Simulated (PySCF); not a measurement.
## Correlation energy of At⁺ (astatine, charge +1)

[Xe] 4f14 5d10 6s1 6p5, high-spin 3P determinant (an excited configuration). Calculation: PySCF 2.14, in x2c-TZVPPall with one added diffuse shell each of s, p, d, f type (12s8p7d4f, 99 functions); the spin-free X2C one-electron Hamiltonian (Gaussian nucleus). Frozen: [Xe] 4f14 5d10; 6 electrons correlated.

```csv
level,correlation energy (mhartree)
CCSD,-184.88
(T),-41.71
CCSD(T),-226.59
```

Diagnostics: T1 = 0.031, D1 = 0.0618, largest double amplitude 0.373.

Q: Is a single reference adequate?

A: Not fully. Spin-orbit coupling, absent here, splits the open shell strongly. T1 exceeds 0.03, a sign that the reference determinant is poor. A double-excitation amplitude exceeds 0.15, a sign of near-degeneracy.
